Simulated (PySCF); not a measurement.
One of the candidates below gave these computed data.

All candidates are C5H7NO.

* UV, strongest line: among the 8 lowest singlet transitions: S3 at 5.96 eV (208 nm, f = 0.276) [TDDFT CAM-B3LYP/def2-SVPD]
* Polarisability: 70.5 au [CAM-B3LYP/def2-SVPD]
* Triplet: lowest triplet excitation (Tamm–Dancoff): 3.28 eV [TDA CAM-B3LYP/def2-SVPD]
* Dipole: 2.96 D [CAM-B3LYP/def2-SVPD]
* UV, first state: lowest singlet excitation: 3.75 eV (330 nm, f = 0.003) [TDDFT CAM-B3LYP/def2-SVPD]
* Rotational structure: rotational constants A, B, C: 4.765, 1.721, 1.401 GHz [GFN2-xTB]

Electronic properties: PySCF, gas phase, density fitting. Levels stand in brackets. Isolated species at its GFN2-xTB geometry (one conformer only).

Question: Which candidate is it?
A. `[H]/N=C\CC(=O)C=C`
B. `C#CC(=O)N(C)C`
C. `O=CN[C@H]1C=CC1`

Answer: A. It is `[H]/N=C\CC(=O)C=C`. Numbering: `[H]/[N:7]=[CH:6]\[CH2:5][C:3]([CH:2]=[CH2:1])=[O:4]`. Its formula, C5H7NO, gives 3 degrees of unsaturation: 0 rings and 3 π bonds in the structure found. The optimised geometry has point group C1 and is an asymmetric top.

The others, at the same levels:
- `C#CC(=O)N(C)C` fails: its computed lowest singlet excitation is 4.97 eV (250 nm, f = 0.000) (against 3.75 eV), lowest triplet excitation (Tamm–Dancoff) is 4.35 eV (against 3.28 eV) and rotational constant A is 4.496 GHz (against 4.765 GHz).
- `O=CN[C@H]1C=CC1` fails: its computed lowest singlet excitation is 5.78 eV (215 nm, f = 0.002) (against 3.75 eV), lowest triplet excitation (Tamm–Dancoff) is 4.35 eV (against 3.28 eV) and strongest line among the 8 lowest singlet transitions is S5 at 7.28 eV (170 nm, f = 0.236) (against S3 at 5.96 eV).

Each candidate is one conformer, not necessarily the lowest. Dipoles, sizes and rotational constants follow the conformer. The torsions of the flexible species, by atom-mapped SMILES:
- `[H]/[N:7]=[CH:6]\[CH2:5][C:3]([CH:2]=[CH2:1])=[O:4]`: C1–C2–C3–O4 2°, C2–C3–C5–C6 -84°, C3–C5–C6–N7 113°
- `[CH:1]#[C:2][C:3](=[O:4])[N:5]([CH3:6])[CH3:7]`: C2–C3–N5–C6 0°
- `[O:1]=[CH:2][NH:3][C@H:4]1[CH:5]=[CH:6][CH2:7]1`: O1–C2–N3–C4 1°, C2–N3–C4–C5 135°

Timing: 3 timed runs behind this (TDDFT CAM-B3LYP/def2-SVPD; inputs of 14 atoms) took 28 to 82 s of wall time each, on one thread of Intel Xeon at 2.5 GHz (where recorded). Some hosts were shared with other jobs, which can slow a run.
